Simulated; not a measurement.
Reactions of C$_{2}$H$_{7}$BF$_{2}$Si, SMILES `C[SiH2]C(F)BF`.

Isolated molecules relaxed with PBE0-D4/def2-TZVP; ΔE leaves out vibrations. CCSD(T)/CBS is the MP2 limit (def2-TZVPP, def2-QZVPP) plus CCSD(T) − MP2 in def2-TZVPP, frozen cores. This one scheme is used for every species. Functionals use def2-TZVPP. Each species was taken in one conformer, which may not be the lowest.

```json
{"reaction": "`C[SiH2]C(F)BF` + `CO[SiH3]` → `C[SiH2]O[SiH3]` + `CC(F)BF`", "CCSD/CBS(def2) (kJ/mol)": "-190", "MP2/CBS(def2) (kJ/mol)": "-193", "PBE-D4 (kJ/mol)": "-162", "CCSD(T)/CBS(def2) (kJ/mol)": "-186"}
{"reaction": "`C[SiH2]C(F)BF` + `C=C(N)Cl` → `C=C(N)BF` + `C[SiH2]C(F)Cl`", "CCSD/CBS(def2) (kJ/mol)": "-21", "MP2/CBS(def2) (kJ/mol)": "-21", "PBE-D4 (kJ/mol)": "-21", "CCSD(T)/CBS(def2) (kJ/mol)": "-23"}
{"reaction": "`C[SiH2]C(F)BF` + `NC[SiH3]` → `NC[SiH2]BF` + `C[SiH2]CF`", "CCSD/CBS(def2) (kJ/mol)": "42", "MP2/CBS(def2) (kJ/mol)": "47", "PBE-D4 (kJ/mol)": "38", "CCSD(T)/CBS(def2) (kJ/mol)": "42"}
{"reaction": "`C[SiH2]C(F)BF` + `NCCO` → `OCCBF` + `C[SiH2]C(N)F`", "CCSD/CBS(def2) (kJ/mol)": "-33", "MP2/CBS(def2) (kJ/mol)": "-36", "PBE-D4 (kJ/mol)": "-38", "CCSD(T)/CBS(def2) (kJ/mol)": "-35"}
{"reaction": "`C[SiH2]C(F)BF` + `N[SiH3]` → `FBN[SiH3]` + `C[SiH2]CF`", "CCSD/CBS(def2) (kJ/mol)": "-124", "MP2/CBS(def2) (kJ/mol)": "-124", "PBE-D4 (kJ/mol)": "-117", "CCSD(T)/CBS(def2) (kJ/mol)": "-123"}
{"reaction": "`C[SiH2]C(F)BF` + `BO` → `BO[SiH2]C` + `FBCF`", "CCSD/CBS(def2) (kJ/mol)": "-99", "MP2/CBS(def2) (kJ/mol)": "-98", "PBE-D4 (kJ/mol)": "-78", "CCSD(T)/CBS(def2) (kJ/mol)": "-95"}
{"reaction": "`C[SiH2]C(F)BF` + `FC=C(Cl)Cl` → `C[SiH2]/C(Cl)=C\\F` + `FBC(F)Cl`", "CCSD/CBS(def2) (kJ/mol)": "-36", "MP2/CBS(def2) (kJ/mol)": "-36", "PBE-D4 (kJ/mol)": "-31", "CCSD(T)/CBS(def2) (kJ/mol)": "-37"}
{"reaction": "`C[SiH2]C(F)BF` + HCl → `C[SiH2]C(F)Cl` + `BF`", "CCSD/CBS(def2) (kJ/mol)": "66", "MP2/CBS(def2) (kJ/mol)": "61", "PBE-D4 (kJ/mol)": "64", "CCSD(T)/CBS(def2) (kJ/mol)": "64"}
{"reaction": "`C[SiH2]C(F)BF` + `CC(F)[SiH3]` → `CC([SiH3])BF` + `C[SiH2]C(F)F`", "CCSD/CBS(def2) (kJ/mol)": "-38", "MP2/CBS(def2) (kJ/mol)": "-44", "PBE-D4 (kJ/mol)": "-38", "CCSD(T)/CBS(def2) (kJ/mol)": "-39"}
{"reaction": "`C[SiH2]C(F)BF` + `S[SiH2]S` → `FB[SiH2]S` + `C[SiH2]C(F)S`", "CCSD/CBS(def2) (kJ/mol)": "138", "MP2/CBS(def2) (kJ/mol)": "143", "PBE-D4 (kJ/mol)": "125", "CCSD(T)/CBS(def2) (kJ/mol)": "136"}
```

Largest T1 diagnostic: 0.014, for `BO`.

Wall times of runs on species here (2 to 13 atoms): PBE-D4/def2-TZVPP single point (29 runs), 0.25 to 7.5 s each on 2 to 4 threads, plus one NVIDIA H100 GPU for 2 of the runs; MP2/def2-QZVPP single point (23 runs), 6.5 to 37 s each on 2 to 4 threads, plus one NVIDIA H100 GPU for 2 of the runs; PBE0-D4/def2-TZVP relaxation (29 runs), 0.65 to 79 s each on 2 to 4 threads, plus one NVIDIA H100 GPU for 2 of the runs; PBE0-D4/def2-TZVP vibrational analysis (21 runs), 1.5 s to 6.1 min each on 2 to 4 threads. They ran on various AMD EPYC, Arm Neoverse and Intel Xeon processors (where recorded). Some hosts and some GPUs were shared, so the times are rough. The program was a development build.
